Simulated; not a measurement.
All-electron atom: At IV in [Hg] 6p2.

Calculated with a radial shooting solver on a logarithmic mesh with Libxc functionals: scalar-relativistic Kohn-Sham, BP86, spin-polarised, spherical densities, point nucleus; open shells are filled with parallel spins first (spin-orbit coupling, left out, can overturn this in heavy ions).

Energy parts (eV):
total: -622278.69
kinetic: 711443.47
electron-nucleus: -1557230.47
Hartree: 234737.43
exchange-correlation: -11229.12

Orbitals (lengths in bohr, moments of r in powers of bohr; r(max) is where P^2 peaks):
| orbital | occ. | eigenvalue (eV) | <r^4> | <r> | r(max) |
|---|---|---|---|---|---|
| 1s up | 1 | -95986.30 | 2.946e-07 | 0.01527 | 0.009291 |
| 1s down | 1 | -95986.25 | 2.946e-07 | 0.01527 | 0.009291 |
| 2s up | 1 | -17425.80 | 0.00004187 | 0.06427 | 0.05429 |
| 2s down | 1 | -17425.78 | 0.00004187 | 0.06427 | 0.05429 |
| 2p up | 3 | -14819.93 | 0.00003568 | 0.05882 | 0.04555 |
| 2p down | 3 | -14819.89 | 0.00003568 | 0.05882 | 0.04555 |
| 3s up | 1 | -4274.861 | 0.001493 | 0.1658 | 0.1532 |
| 3s down | 1 | -4274.832 | 0.001493 | 0.1658 | 0.1532 |
| 3p up | 3 | -3535.824 | 0.001698 | 0.1685 | 0.1542 |
| 3p down | 3 | -3535.791 | 0.001697 | 0.1685 | 0.1542 |
| 3d up | 5 | -2817.786 | 0.001304 | 0.1528 | 0.1257 |
| 3d down | 5 | -2817.756 | 0.001304 | 0.1528 | 0.1257 |
| 4s up | 1 | -1030.167 | 0.03179 | 0.3632 | 0.3433 |
| 4s down | 1 | -1030.117 | 0.03179 | 0.3632 | 0.3433 |
| 4p up | 3 | -788.2270 | 0.04308 | 0.3884 | 0.3636 |
| 4p down | 3 | -788.1739 | 0.04307 | 0.3884 | 0.3636 |
| 4d up | 5 | -519.2419 | 0.05654 | 0.4064 | 0.3684 |
| 4d down | 5 | -519.1827 | 0.05653 | 0.4064 | 0.3684 |
| 4f up | 7 | -225.0461 | 0.08080 | 0.4177 | 0.3275 |
| 4f down | 7 | -224.9803 | 0.08075 | 0.4176 | 0.3275 |
| 5s up | 1 | -216.9569 | 0.6869 | 0.7880 | 0.7355 |
| 5s down | 1 | -216.8154 | 0.6861 | 0.7880 | 0.7356 |
| 5p up | 3 | -147.1669 | 1.183 | 0.8944 | 0.8192 |
| 5p down | 3 | -147.0204 | 1.176 | 0.8937 | 0.8193 |
| 5d up | 5 | -69.8035 | 3.252 | 1.117 | 0.9641 |
| 5d down | 5 | -69.4703 | 3.146 | 1.110 | 0.9633 |
| 5f up | 0 | -13.8393 | 143.7 | 2.702 | 2.159 |
| 6s up | 1 | -48.1166 | 20.90 | 1.852 | 1.682 |
| 6s down | 1 | -46.6134 | 20.51 | 1.839 | 1.667 |
| 6p up | 2 | -33.2184 | 45.62 | 2.246 | 2.027 |
| 6p down | 0 | -31.4665 | 47.25 | 2.253 | 2.013 |
| 6d up | 0 | -17.9555 | 185.3 | 3.156 | 2.816 |
| 6d down | 0 | -16.6579 | 223.4 | 3.293 | 2.895 |
| 7s up | 0 | -17.6385 | 398.2 | 3.898 | 3.687 |

The highest occupied level is 6p up at -33.218 eV. The density falls to 0.001 e/bohr^3 at r = 3.74 bohr. For comparison, the ionisation energy in NIST's Atomic Spectra Database is 39.650 eV (semi-empirical). In exact Kohn-Sham theory the highest level is minus the ionisation energy, but local and semilocal functionals leave it too shallow, through self-interaction and a potential that decays too fast; potentials with the right tail come closer. Summed over all electrons, <r^2> = 46.52 bohr^2, which gives a Langevin (diamagnetic) susceptibility term of -36.8 x 10^-6 cm^3/mol.

Time and hardware: the calculation behind this took 0.35 s (wall time) on one thread (processor not recorded).
